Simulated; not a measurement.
Species: neutral nobelium. Configuration: [Rn] 5f14 7s1.75 6d0.25 (fractional occupations, a model configuration). Method: scalar-relativistic Kohn-Sham, LDA (Slater exchange, Perdew-Wang correlation), spin-polarised, spherical densities, finite nucleus; open shells are filled with parallel spins first (spin-orbit coupling, left out, can overturn this in heavy ions); Fermi nuclear charge, rms radius 5.9 fm (estimated from 0.836 A^(1/3) + 0.57 fm); computed with a radial shooting solver on a logarithmic mesh with Libxc functionals.

Normalised radial functions P(r) = r R(r), r in bohr:

r,6p up,6p down,6d down
0.000689,0.0018,0.0018,0.0000
0.0009565,0.0031,0.0031,0.0000
0.001338,0.0052,0.0052,0.0000
0.001873,0.0087,0.0087,0.0000
0.0026,0.0143,0.0143,0.0001
0.003638,0.0236,0.0236,0.0002
0.005091,0.0383,0.0384,0.0005
0.007068,0.0600,0.0601,0.0011
0.00989,0.0910,0.0911,0.0026
0.01384,0.1293,0.1295,0.0058
0.01921,0.1644,0.1647,0.0122
0.02688,0.1754,0.1756,0.0244
0.03732,0.1277,0.1279,0.0436
0.05222,-0.0047,-0.0047,0.0679
0.07308,-0.1769,-0.1772,0.0825
0.1014,-0.2344,-0.2347,0.0608
0.142,-0.0314,-0.0314,-0.0147
0.1986,0.2842,0.2847,-0.1002
0.2758,0.2465,0.2469,-0.0920
0.3859,-0.2415,-0.2419,0.0472
0.54,-0.4703,-0.4710,0.1701
0.7496,0.0467,0.0469,0.0994
1.049,0.7516,0.7528,-0.1318
1.468,0.9205,0.9213,-0.3479
2.038,0.6195,0.6187,-0.4513
2.851,0.2549,0.2532,-0.4574
3.99,0.0619,0.0611,-0.4058
5.539,0.0082,0.0080,-0.3209
7.751,0.0004,0.0004,-0.2133
10.85,0.0000,0.0000,-0.1146
15.06,0.0000,0.0000,-0.0492

6p up: eigenvalue -25.987 eV, 4 radial nodes at r = 0.0517, 0.147, 0.332, 0.734 bohr, <r> = 1.57 bohr, 90 % of the charge inside 2.29 bohr. 6p down: eigenvalue -25.921 eV, 4 radial nodes at r = 0.0517, 0.147, 0.332, 0.734 bohr, <r> = 1.57 bohr, 90 % of the charge inside 2.29 bohr. 6d down (empty): eigenvalue -0.415 eV, 3 radial nodes at r = 0.135, 0.351, 0.878 bohr, <r> = 4.52 bohr, 90 % of the charge inside 8.07 bohr.

Time and hardware: the run behind this took 0.44 s of wall time on one thread (processor not recorded).
